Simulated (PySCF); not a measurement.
**Simulated characterisation data**

Computational details: GFN2-xTB structure, shieldings: GIAO PBE0/pcSseg-1, in PySCF 2.14 (single conformer, gas phase, rapidly exchanging positions averaged, relativity neglected).

Shifts are taken against calculated references (same method and geometry level): TMS for 1H, 13C. Where no couplings were computed, multiplicities follow the n + 1 count of equivalent neighbours, and m marks all less simple cases (inequivalent or close neighbours, rings, F or P nearby). Shifts are as computed. Against solution values, carbons near 30 ppm lie about +3 ppm off and those near 130 ppm about +5 ppm; carbons on Cl a further +6 ppm. Of 1309 compounds with measured shifts, 239 miss one by over three times the rms of a fit or turn the order of signals round; such compounds aren't used in these exercises. Carbons bonded to Cl come out too deshielded. OH and NH positions are gas-phase values without hydrogen bonding to other molecules.

**1.** SMILES C=C/C([SiH2][SiH2]N)=C(\[SiH3])Cl, C4H12ClNSi3. 1H NMR (600 MHz, computed): δ 6.80 (m, 1H), 5.46 (m, 1H), 5.19 (m, 1H), 5.01 (t, 2H), 4.45 (s, 3H), 4.29 (t, 2H), -0.20 (br s, 2H). 13C{1H} NMR (computed): δ 165.5, 148.6, 148.4, 125.7.

**2.** SMILES CO[Si@@H](N)O[C@@H](C)C=O, C4H11NO3Si. 1H NMR (600 MHz, computed): δ 10.29 (d, 1H), 5.13 (s, 1H), 4.35 (m, 1H), 3.86 (s, 3H), 1.32 (d, 3H), 0.75 (br s, 2H). 13C{1H} NMR (computed): δ 216.1, 75.5, 50.4, 20.1.

**3.** `InChI=1S/C4H12ClNSi3/c1-2-3-4(9-5)6(7)8/h4H,9H2,1,7-8H3/t4-/m1/s1`. 1H NMR (600 MHz, computed): δ 5.00 (m, 1H), 4.99 (m, 1H), 4.67 (s, 6H), 3.57 (m, 1H), 2.16 (s, 3H). 13C{1H} NMR (computed): δ 94.2 (C), 82.4 (C), 41.7 (CH), 5.0 (CH3).

Time and hardware: 3 timed runs behind this (PBE0/pcSseg-1 NMR shielding; inputs of 20 to 21 atoms) needed 47 to 68 s of wall time each, on one thread of Arm Neoverse V1. The hosts were shared, so the times are rough.
